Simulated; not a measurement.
Reactions of `C[CH](Cl)[ZnH]`.

Program: an electronic-structure code. Geometries: PBE0-D4/def2-TZVP. ΔE: electronic, gas phase. CCSD(T)/CBS is the MP2 limit (def2-TZVPP, def2-QZVPP) plus CCSD(T) − MP2 in def2-TZVPP, frozen cores. This one scheme is used for every species, atoms too. Functionals use def2-TZVPP. No spin–orbit coupling; open shells (•) take unrestricted orbitals. Spin–orbit coupling would lower the free atoms: a little for C, Cl. Bonds to Zn are less sure, by a few kJ/mol each and by 10 to 20 or more in all where they break to atoms, as the def2 sets lack core-valence functions. Scalar relativity is left out up to krypton. Each species was taken in one conformer, which may not be the lowest. Close contacts that the SMILES don't draw, and that count in the energies: H···B 1.34 Å in `BB[SiH2]O`; Cl···B 2.13 Å in `BC(C)Cl`.

| reaction | MP2/CBS(def2) (kcal/mol) | PBE-D4 (kcal/mol) | CCSD/CBS(def2) (kcal/mol) | CCSD(T)/CBS(def2) (kcal/mol) |
| --- | --- | --- | --- | --- |
| `C[CH](Cl)[ZnH]` + BH₃ → `B[CH](C)[ZnH]` + HCl | -28.2 | -30.1 | -27.1 | -27.9 |
| `C[CH](Cl)[ZnH]` + `BB[SiH2]O` → `O[SiH2][BH][ZnH]` + `BC(C)Cl` | 2.9 | 3.2 | -2.8 | -0.3 |
| `C[CH](Cl)[ZnH]` + CH₃OH → `C[O][ZnH]` + `CCCl` | -16.4 | -15.0 | -16.9 | -16.3 |
| `C[CH](Cl)[ZnH]` → 2 C• + Cl• + 5 H• + Zn (atom) | 687.8 | 690.5 | 666.9 | 677.0 |
| `C[CH](Cl)[ZnH]` + `C[SiH2][SiH2]O` → `O[SiH2][SiH2][ZnH]` + `CC(C)Cl` | -6.1 | -8.3 | -7.6 | -7.3 |
| `C[CH](Cl)[ZnH]` + H₂ → `C[CH2][ZnH]` + HCl | -15.8 | -15.4 | -17.9 | -16.6 |
| `C[CH](Cl)[ZnH]` + `C=C` → `C=CC(C)Cl` + `[ZnH2]` | 0.0 | -0.6 | -0.1 | 0.0 |
| `C[CH](Cl)[ZnH]` + H₂ → `[ZnH2]` + `CCCl` | -7.8 | -9.6 | -11.4 | -9.8 |
| `C[CH](Cl)[ZnH]` → `C[CH2][Zn][Cl]` | -50.4 | -45.4 | -50.3 | -49.3 |
| `C[CH](Cl)[ZnH]` + NH₃ → `[NH2][ZnH]` + `CCCl` | -11.6 | -9.8 | -11.7 | -11.1 |

Largest T1 diagnostic: 0.017, for Zn (atom).

Wall times of runs on species here (2 to 12 atoms): PBE-D4/def2-TZVPP single point (21 runs), 0.1 to 5.5 s each on 2 to 4 threads; CCSD(T)/def2-QZVPP single point (6 runs), 0.15 to 87 s each on 2 threads, plus one NVIDIA H100 GPU for one of the runs; CCSD(T)/def2-TZVPP single point (12 runs), 0.1 s to 6.8 min each on 2 to 4 threads; PBE0-D4/def2-TZVP vibrational analysis (18 runs), 0.15 s to 4.3 min each on 2 to 4 threads. They ran on various AMD EPYC and Arm Neoverse processors (where recorded). Some hosts and some GPUs were shared, so the times are rough. The program was a development build.
